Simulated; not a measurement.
Program: an electronic-structure code.

Input:

```yaml
crystal:
  lattice:
    - [6.3, 0.0, 0.0]
    - [0.0, 6.3, 0.0]
    - [0.0, 0.0, 6.3]
  atoms:
    - { symbol: Mo, position: [-0.00048295, 0.01014547, -0.00749287] }
    - { symbol: Mo, position: [0.49951167, 0.001418, -0.0013315] }
    - { symbol: Mo, position: [-0.00048758, 0.4906564, -0.00749691] }
    - { symbol: Mo, position: [-0.00048571, 0.00162894, 0.49926461] }
    - { symbol: Mo, position: [0.25050135, 0.25041544, 0.24957003] }
    - { symbol: Mo, position: [0.49951023, 0.49941695, -0.00132861] }
    - { symbol: Mo, position: [0.49951078, 0.00231669, 0.50140837] }
    - { symbol: Mo, position: [0.74850802, 0.25041388, 0.24957001] }
    - { symbol: Mo, position: [-0.00048641, 0.49921558, 0.49926237] }
    - { symbol: Mo, position: [0.25924701, 0.75042143, 0.25572485] }
    - { symbol: Mo, position: [0.25140883, 0.25041848, 0.74684266] }
    - { symbol: Mo, position: [0.4995095, 0.49851751, 0.50139676] }
    - { symbol: Mo, position: [0.73976373, 0.75041684, 0.25573476] }
    - { symbol: Mo, position: [0.74759541, 0.25041707, 0.74683424] }
    - { symbol: Mo, position: [0.25070881, 0.75041803, 0.74898155] }
    - { symbol: Mo, position: [0.74829375, 0.75041719, 0.74898239] }
    - { symbol: H, position: [-0.00049874, 0.7504053, 0.12411298] }
basis:
  ecutwfc: 420.0
kpoints:
  mp_grid: { grid: [3, 3, 3] }
hamiltonian:
  xc: pbe
scf:
  occupations: { method: gaussian, width: 0.1 }
  lower_state_search: "off"
  max_iter: 72
neb:
  images: 0
  f_tol: 0.05
  initial_path: idpp
  max_iterations: 8
  final_atoms:
    - { symbol: Mo, position: [-7.644e-05, 0.00649942, -0.01060732] }
    - { symbol: Mo, position: [0.49992733, 0.00042288, -0.00183357] }
    - { symbol: Mo, position: [-7.083e-05, 0.49990154, -0.00207924] }
    - { symbol: Mo, position: [-7.198e-05, 0.00646142, 0.50894245] }
    - { symbol: Mo, position: [0.25120336, 0.25051042, 0.24920023] }
    - { symbol: Mo, position: [0.49992871, 0.49766325, -0.00270467] }
    - { symbol: Mo, position: [0.49992753, 0.00043539, 0.50022089] }
    - { symbol: Mo, position: [0.74865333, 0.25051075, 0.2492004] }
    - { symbol: Mo, position: [-7.098e-05, 0.49990035, 0.50047583] }
    - { symbol: Mo, position: [0.2597013, 0.74393438, 0.24919112] }
    - { symbol: Mo, position: [0.25181832, 0.25274409, 0.74919193] }
    - { symbol: Mo, position: [0.49992938, 0.49767215, 0.50107183] }
    - { symbol: Mo, position: [0.74015588, 0.74394241, 0.24918651] }
    - { symbol: Mo, position: [0.74803179, 0.25274735, 0.74919121] }
    - { symbol: Mo, position: [0.25095381, 0.74997686, 0.74918483] }
    - { symbol: Mo, position: [0.74890216, 0.74997821, 0.74918464] }
    - { symbol: H, position: [-7.29e-05, 0.87521552, 0.24911815] }
  order_check: true
```

Launched with:

```bash
$ dft run input.yaml --threads 4 --pin off --max-ram 10240MiB --backend cpu --events-out ev --progress --plain --runs-dir out
```

Task: What does the program answer?

Result: The program refused the input.

```
Error: invalid value for `neb.images`: must be ≥ 1; got 0
```

Cost: the PBE path search behind this (17 atoms in its input) lasted 0.02 s of wall time on 4 threads of AMD EPYC 9R45 (Zen 5). The host was shared with other jobs. The program was a development build.
